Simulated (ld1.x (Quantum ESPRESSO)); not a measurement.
# Wu–Cohen ultrasoft dataset for lanthanum (La), scalar-relativistic all-electron reference.

The input file (ld1.x (Quantum ESPRESSO) 7.5):

```
&input
   title='La', zed=57., rel=1, dft='WC', iswitch=3,
   config='[Xe] 4f0 5d1 6s0.5 6p0',
   nld=4, rlderiv=4.10, eminld=-3.0, emaxld=5.0, deld=0.02
 /
 &inputp
   pseudotype=3, tm=.true., lloc=-1, rcloc=3.55,
   nlcc=.true., new_core_ps=.true., rcore=0.70,
   which_augfun='PSQ', rmatch_augfun_nc=.true.,
   file_pseudopw='La.UPF', file_wfcaegen='ae.wfc', file_wfcncgen='nc.wfc', file_beta='beta', file_chi='chi', file_wfcusgen='us.wfc'
 /
8
6S  1  0   0.50   0.00  3.00  3.80  0.0
6S  1  0   0.00  -0.45  3.00  3.80  0.0
6P  2  1   0.00   0.00  3.20  3.65  0.0
6P  2  1   0.00   1.95  3.20  3.65  0.0
5D  3  2   1.00   0.00  2.25  2.45  0.0
5D  3  2   0.00   3.35  2.25  2.45  0.0
4F  4  3   0.00   0.00  1.00  1.20  0.0
4F  4  3   0.00  -0.65  1.00  1.20  0.0
 &test
   configts(1)='4f0 5d1 6s0.5 6p0'
 /
```

Command:

```bash
ld1.x < La.in > La.out
```

Output (shortened: banner, matrices, multipoles, cross overlaps and the repeated all-electron block are left out):

```
[... start of the log left out ...]
      Wfc-us  5D rcutus= 2.477  Estimated cut-off energy=    34.97 Ry
      Wfc-us  4F rcutus= 1.200  Estimated cut-off energy=   108.30 Ry
      Wfc-us  4F rcutus= 1.200  Estimated cut-off energy=   109.85 Ry

      Problem with multipole  1  0:  6  2 l3=  2      0.0001354

     Q pseudized with Bessel functions
     Expected ecutrho=     591.4392 due to l1=  3   l2=  3

       Warning: n=1, l=0 expected 0 nodes, found 1
       Setting wfc to zero for this iteration
       (This warning will only be printed once per wavefunction)

       Zero norm: self consistency problem; state:  3 (l=  0, j=0.0)

     ------------------- End of pseudopotential generation -------------------

     Computing logarithmic derivative in   4.10916
       Zero norm: self consistency problem; state:  3 (l=  0, j=0.0)
       Zero norm: self consistency problem; state:  3 (l=  0, j=0.0)
       Zero norm: self consistency problem; state:  3 (l=  0, j=0.0)
       Zero norm: self consistency problem; state:  3 (l=  0, j=0.0)
       Zero norm: self consistency problem; state:  3 (l=  0, j=0.0)
       Zero norm: self consistency problem; state:  3 (l=  0, j=0.0)
       Zero norm: self consistency problem; state:  3 (l=  0, j=0.0)
       Zero norm: self consistency problem; state:  3 (l=  0, j=0.0)
       Zero norm: self consistency problem; state:  3 (l=  0, j=0.0)
       Zero norm: self consistency problem; state:  3 (l=  0, j=0.0)
       Zero norm: self consistency problem; state:  3 (l=  0, j=0.0)

 %%%%%%%%%%%%%%%%%%%%%%%%%%%%%%%%%%%%%%%%%%%%%%%%%%%%%%%%%%%%%%%%%%%%%%%%%%%%%%
     Error in routine run_pseudo (1):
     Errors in PS-KS equation
 %%%%%%%%%%%%%%%%%%%%%%%%%%%%%%%%%%%%%%%%%%%%%%%%%%%%%%%%%%%%%%%%%%%%%%%%%%%%%%

     stopping ...
```

The run stopped because the pseudo-atom solver did not find the valence states with the expected number of nodes, which is the usual sign of a ghost state.

The run took about 0.66 s on one core of a shared server CPU.
